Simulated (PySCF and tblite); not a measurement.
5 regioisomers of C₆H₈FNS:

```tsv
isomer	SMILES
A	[CH3:1][CH:2]([CH3:3])[c:4]1[cH:5][c:6]([F:7])[n:8][s:9]1
B	[CH3:1][CH:2]([CH3:3])[c:4]1[s:5][n:6][cH:7][c:8]1[F:9]
C	[CH3:1][CH:2]([CH3:3])[c:4]1[cH:5][s:6][n:7][c:8]1[F:9]
D	[CH3:1][CH:2]([CH3:3])[c:4]1[n:5][s:6][cH:7][c:8]1[F:9]
E	[CH3:1][CH:2]([CH3:3])[c:4]1[cH:5][c:6]([F:7])[s:8][n:9]1
```

Computed spectrum of one of them (conformer average at 298.15 K; GFN1-xTB geometries, energies LC-wPBE/cc-pVDZ (IEF-PCM, water) (D3(BJ) added where defined), GIAO shieldings HCTH407/pcSseg-1 (IEF-PCM, water); references on GFN2-xTB geometries), in ppm: ¹H (against TMS): 8.46 (1H), 3.48 (1H), 1.53 (6H). ¹³C (against TMS): 159.9 (1C), 156.7 (1C), 146.8 (1C), 35.9 (1C), 28.6 (2C). Of the H, only those on carbon are given.

Problem. Which isomer is it?

Solution. B. Signals are matched in order of shift, without assignment. After a straight-line scaling (slope 0.85 to 1.15) of computed carbon shifts, the largest errors are A 40.4 ppm (at 146.8), B 2.9 ppm (at 35.9), C 11.5 ppm (at 159.9), D 10.8 ppm (at 146.8), E 42.5 ppm (at 146.8). Assigned: ¹H (against TMS): 8.46 (H7, 1H), 3.48 (H2, 1H), 1.53 (H1/H3, 6H). ¹³C (against TMS): 159.9 (C4), 156.7 (C8), 146.8 (C7), 35.9 (C2), 28.6 (C1/C3). For comparison, at another level (GFN2-xTB geometries, energies PBE0/pcSseg-1 (D3(BJ) added where defined), GIAO shieldings PBE0/pcSseg-1) the isomers give: A: ¹H (against TMS): 6.60 (H5, 1H), 2.87 (H2, 1H), 1.38 (H1/H3, 6H). ¹³C (against TMS): 193.1 (C4), 174.7 (C6), 109.3 (C5), 34.3 (C2), 28.5 (C1/C3). ¹⁹F (against CFCl3): -89.3 (F7). ¹⁵N (against NH3): 277.1 (N8). B: ¹H (against TMS): 8.24 (H7, 1H), 3.10 (H2, 1H), 1.41 (H1/H3, 6H). ¹³C (against TMS): 167.2 (C4), 162.0 (C8), 151.4 (C7), 30.7 (C2), 27.4 (C1/C3). ¹⁹F (against CFCl3): -163.3 (F9). ¹⁵N (against NH3): 330.6 (N6). C: ¹H (against TMS): 8.12 (H5, 1H), 3.01 (H2, 1H), 1.34 (H1/H3, 6H). ¹³C (against TMS): 172.6 (C8), 155.2 (C5), 136.3 (C4), 30.1 (C2), 26.2 (C1/C3). ¹⁹F (against CFCl3): -96.8 (F9). ¹⁵N (against NH3): 288.4 (N7). D: ¹H (against TMS): 7.91 (H7, 1H), 3.28 (H2, 1H), 1.41 (H1/H3, 6H). ¹³C (against TMS): 169.6 (C4), 163.0 (C8), 137.6 (C7), 32.5 (C2), 25.0 (C1/C3). ¹⁹F (against CFCl3): -157.7 (F9). ¹⁵N (against NH3): 328.5 (N5). E: ¹H (against TMS): 6.67 (H5, 1H), 2.97 (H2, 1H), 1.35 (H1/H3, 6H). ¹³C (against TMS): 200.8 (C6), 178.9 (C4), 109.1 (C5), 38.7 (C2), 25.3 (C1/C3). ¹⁹F (against CFCl3): -118.8 (F7). ¹⁵N (against NH3): 297.4 (N9).

Unscaled ¹⁹F and ¹⁵N shifts at such levels can be off by tens of ppm; differences between conformers or isomers are more reliable. Shifts are unscaled: against experiment ¹³C can be off by 15 ppm or more and ¹H by 0.8 ppm. At least one structure keeps an imaginary mode at the tight-binding level.


¹⁵N shifts are against a computed isolated NH3 molecule, about 20 ppm from the liquid.

Timing: the run behind this (17 atoms in its input) needed 8.6 min on one thread of Arm Neoverse V1, with a peak memory of 0.95 GiB. The host was shared with other jobs, which can slow a run.
